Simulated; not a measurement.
Computed with an electronic-structure code on PBE0-D4/def2-TZVP structures; ΔE is electronic, products minus reactants. CCSD(T)/CBS is the MP2 limit (def2-TZVPP, def2-QZVPP) plus CCSD(T) − MP2 in def2-TZVPP, frozen cores. Functionals use def2-TZVPP. B3LYP here is the variant with VWN-RPA as its local correlation; programs differ in this. Elements past krypton have def2 core potentials. For Sn outer-core shells are correlated without core-valence functions, which leaves a few kJ/mol of doubt a bond. One conformer a species, not always the lowest.

`[CH3][SnH]([AlH2])[SiH3]` + `C[SiH2]BO` → `[CH3][SnH]([OH])[AlH2]` + `C[SiH2]B[SiH3]`  (redistribution)

| level | ΔE (eV) |
| --- | --- |
| r2SCAN-D4 | 1.70 |
| B3LYP-D4 | 1.71 |
| PBE0 | 1.77 |
| SCS-MP2/def2-QZVPP | 1.70 |

(1) What does CCSD(T)/CBS give? (An estimate is asked.)

Largest T1 diagnostic among the species: 0.013.

## Answers

(1) The calculation gave: +1.69 eV. The listed levels differ from it by 0.01, 0.02, 0.08, 0.01 eV.

From PBE to PBE0 (25 % exact exchange), in def2-TZVPP and without D4, ΔE moves by +0.05 eV. In def2-TZVPP, CCSD(T) changes the Hartree–Fock value by +0.05 eV (the triples alone add +0.01 eV) and MP2 changes it by +0.11 eV.

CCSD(T)/CBS has its own doubt, a few kJ/mol and more with outer-core shells, so smaller differences from it don't rank the levels.

Wall times of runs on species here (11 to 13 atoms): PBE0-D4/def2-TZVPP single point (4 runs), 3.3 to 4.9 s each; r2SCAN-D4/def2-TZVPP single point (4 runs), 3.9 to 8.5 s each; PBE0-D4/def2-TZVP relaxation (4 runs), 31 s to 3.6 min each; CCSD(T)/def2-TZVPP single point (4 runs), 2.8 to 7.1 min each. They ran on 2 to 4 threads of various Arm Neoverse and Intel Xeon processors. The hosts were shared, and the program was a development build.
